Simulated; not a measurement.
Question: Species: Rg2+. Configuration: [Rn] 5f14 6d9 (not the ground configuration). All-electron calculation, non-relativistic Kohn-Sham, PBE, spin-polarised, spherical densities, point nucleus; open shells are filled with parallel spins first (spin-orbit coupling, left out, can overturn this in heavy ions); relativity is left out, which matters for an element this heavy. Program: a radial shooting solver on a logarithmic mesh with Libxc functionals. Some entries of the table are withheld. Estimate them.

orbital,occ.,eigenvalue (hartree),<r^2> (bohr^2)
1s up,1,-5452.402,0.0002472
1s down,1,-5452.402,0.0002472
2s up,1,-983.0410,0.003744
2s down,1,-983.0392,0.003744
2p up,3,-956.9889,0.002735
2p down,3,-956.9875,0.002735
3s up,1,-264.3547,0.02193
3s down,1,-264.3540,0.02193
3p up,3,-251.0695,0.01982
3p down,3,-251.0689,0.01982
3d up,5,-226.2295,0.01475
3d down,5,-226.2284,0.01475
4s up,1,-74.46761,0.09240
4s down,1,-74.46665,0.09240
4p up,3,-67.93165,0.09104
4p down,3,-67.93060,0.09104
4d up,5,-55.64190,0.08649
4d down,5,-55.64060,0.08649
4f up,7,-38.32254,0.07375
4f down,7,-38.32129,0.07375
5s up,1,-18.38296,0.3521
5s down,1,-18.38070,0.3521
5p up,3,-15.53441,0.3707
5p down,3,-15.53216,0.3707
5d up,5,-10.36116,0.4179
5d down,5,-10.35874,0.4178
5f up,7,-3.76859,0.5653
5f down,7,-3.76476,0.5644
6s up,1,-3.34735,(1)
6s down,1,-3.32963,(2)
6p up,3,-2.42423,1.872
6p down,3,-2.40457,1.868
6d up,5,(3),(4)
6d down,4,(5),(6)

Answer: 
(1) 6s up <r^2> (bohr^2): 1.574
(2) 6s down <r^2> (bohr^2): 1.571
(3) 6d up eigenvalue (hartree): -1.00151
(4) 6d up <r^2> (bohr^2): 3.216
(5) 6d down eigenvalue (hartree): -0.98022
(6) 6d down <r^2> (bohr^2): 3.236

The calculation behind this took 0.28 s (wall time) on one thread (processor not recorded).
